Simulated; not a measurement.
`FC[SiH](F)CCl` + `[AlH3]` → `FC[SiH](F)[AlH2]` + `CCl` at 500 K and 1 bar (formal exchange of groups at the Si–C bond).

Isolated molecules relaxed with PBE0-D4/def2-TZVP; ΔE leaves out vibrations. CCSD(T)/CBS is the MP2 limit (def2-TZVPP, def2-QZVPP) plus CCSD(T) − MP2 in def2-TZVPP, frozen cores. This one scheme is used for every species. One conformer a species, not always the lowest.

```tsv
species	CCSD(T)/CBS energy (Eh)	H − E (kJ/mol)	S (J/(mol·K))
`FC[SiH](F)CCl`	-1027.61827	236.1	448.1
`[AlH3]`	-243.78045	68.7	232.2
`FC[SiH](F)[AlH2]`	-771.76241	195.5	447.3
`CCl`	-499.63220	119.3	258.4
```

H − E and S are ideal-gas, rigid-rotor, harmonic terms from PBE0-D4/def2-TZVP, for one conformer and one mirror image of each species. 1 Eh = 2625.50 kJ/mol, R = 8.31446 J/(mol·K).

Question: By hand: ΔE, ΔH, ΔS and ΔG.

Answer: ΔE = (-771.76241) + (-499.63220) − (-1027.61827) − (-243.78045) = 0.00411 Eh = 10.8 kJ/mol. Δ(H − E) = 195.5 + 119.3 − 236.1 − 68.7 = 10.0, so ΔH = 20.8 kJ/mol. ΔS = 447.3 + 258.4 − 448.1 − 232.2 = 25.4 J/(mol·K). ΔG = 20.8 − 500 × (25.4)/1000 = 8.1 kJ/mol.

Question: By hand: the equilibrium constant, and the temperature at which ΔG would vanish if ΔH and ΔS stayed fixed.

Answer: log₁₀ K = −ΔG/(RT ln 10) = -0.8. ΔG = 0 at ΔH/ΔS = 819 K.

TΔS isn't small against ΔH here. A doubt of 5 kJ/mol in ΔE shifts log₁₀ K by 0.5 here. Other conformers and mirror images would add mixing entropy, several J/(mol·K) or more a flexible species. Modes under 60 cm⁻¹, often nearly free rotors, make the harmonic entropy too high. These are equilibria of isolated gas molecules and say nothing of rates. Largest T1 diagnostic: 0.012 (customary marks: 0.02 for closed shells, 0.045 for open ones).

Wall-clock times of runs on species here (4 to 11 atoms): PBE0-D4/def2-TZVPP single point (4 runs), 0.35 to 2.9 s each on 2 to 4 threads; CCSD(T)/def2-QZVPP single point (2 runs), 4.9 to 28 s each on 2 threads; MP2/def2-QZVPP single point (2 runs), 18 to 21 s each on 4 threads; CCSD(T)/def2-TZVPP single point (4 runs), 0.85 s to 3.1 min each on 2 to 4 threads. They ran on Arm Neoverse V2 or Intel Xeon Platinum 8488C (where recorded). Some hosts were shared, and the program was a development build.
